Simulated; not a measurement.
Cost and result for the atomization energy of `C[Si@H](Cl)S[Si@H](F)Cl` (12 atoms, 11 bonds).

```xyz
12

C    -1.344   -0.816    1.110
Si    0.242   -1.272    0.277
Cl    1.817   -0.637    1.440
S     0.400   -0.449   -1.699
Si    0.851    1.559   -1.234
F    -0.139    2.109   -0.115
Cl    0.566    2.643   -2.930
H    -1.401   -1.290    2.093
H    -2.190   -1.152    0.506
H    -1.412    0.266    1.235
H     0.387   -2.730    0.071
H     2.224    1.770   -0.754
```

Charge 0, multiplicity 1. All single points use the PBE0-D4/def2-TZVP geometry. It is one conformer, not always the lowest. Program: an electronic-structure code. All runs use 2 threads of an AMD EPYC 7R13 on a shared host and a share of an NVIDIA H100 80 GB. Times are those of one run each, without the atoms' runs, and a repeat can differ threefold. Electronic energies, without spin–orbit coupling; frozen cores. CCSD(T)/CBS adds CCSD(T) − MP2 in def2-TZVPP to the MP2 limit, and its time is that of the two runs behind it. T1 = 0.011. B3LYP takes the VWN-RPA correlation (the form of Gaussian; ORCA's B3LYP/G).

CCSD(T)/CBS is a level of theory with its own doubt, some kJ/mol a heavy atom from the limit and from the frozen cores, so smaller differences don't rank the functionals.

```tsv
level	functions	wall time
B2PLYP/def2-TZVPP	342	2.6 s
PBE-D4/def2-TZVPP (with forces)	342	3.9 s
MP2/def2-QZVPP	614	3.9 s
r2SCAN-D4/def2-TZVPP (with forces)	342	4 s
ωB97M-V/def2-TZVPP (with forces)	342	4.8 s
PBE0-D4/def2-TZVPP	342	5 s
ωB97X-V/def2-TZVPP	342	5.5 s
B3LYP-D4/def2-TZVPP (with forces)	342	5.5 s
CCSD(T)/def2-TZVPP	342	8 s
CCSD(T)/CBS(def2)	–	12 s
```

Q: What atomization energy does each give, and how far from CCSD(T)/CBS? (An estimate is asked.)

A: the program gave:
```json
{"level": "B2PLYP/def2-TZVPP", "atomization (kJ/mol)": "4239.8", "difference from CCSD(T)/CBS": "-92.6", "per bond": "-8.4"}
{"level": "PBE-D4/def2-TZVPP (with forces)", "atomization (kJ/mol)": "4360.1", "difference from CCSD(T)/CBS": "27.7", "per bond": "2.5"}
{"level": "MP2/def2-QZVPP", "atomization (kJ/mol)": "4383.1", "difference from CCSD(T)/CBS": "50.7", "per bond": "4.6"}
{"level": "r2SCAN-D4/def2-TZVPP (with forces)", "atomization (kJ/mol)": "4348.3", "difference from CCSD(T)/CBS": "15.9", "per bond": "1.4"}
{"level": "ωB97M-V/def2-TZVPP (with forces)", "atomization (kJ/mol)": "4347.5", "difference from CCSD(T)/CBS": "15.1", "per bond": "1.4"}
{"level": "PBE0-D4/def2-TZVPP", "atomization (kJ/mol)": "4314.1", "difference from CCSD(T)/CBS": "-18.3", "per bond": "-1.7"}
{"level": "ωB97X-V/def2-TZVPP", "atomization (kJ/mol)": "4349.9", "difference from CCSD(T)/CBS": "17.5", "per bond": "1.6"}
{"level": "B3LYP-D4/def2-TZVPP (with forces)", "atomization (kJ/mol)": "4281.7", "difference from CCSD(T)/CBS": "-50.7", "per bond": "-4.6"}
{"level": "CCSD(T)/def2-TZVPP", "atomization (kJ/mol)": "4194.3", "difference from CCSD(T)/CBS": "-138.1", "per bond": "-12.6"}
{"level": "CCSD(T)/CBS(def2)", "atomization (kJ/mol)": "4332.4", "difference from CCSD(T)/CBS": "0.0", "per bond": "0.0"}
```

In def2-TZVPP, CCSD(T) changes the Hartree–Fock value by +954.9 kJ/mol (the triples alone add +69.0 kJ/mol) and MP2 changes it by +1061.6 kJ/mol; breaking electron pairs costs correlation energy, which Hartree–Fock lacks. The D4 term adds +73.7 kJ/mol with B3LYP and +39.2 kJ/mol with PBE0; it sums over pairs of atoms, weighted by their polarisabilities, and B3LYP, whose exchange is more repulsive, gets the larger term. From PBE to PBE0 (25 % exact exchange), in def2-TZVPP and without D4, the atomization energy moves by −39.9 kJ/mol: exact exchange takes away binding that semilocal exchange gives to molecules.
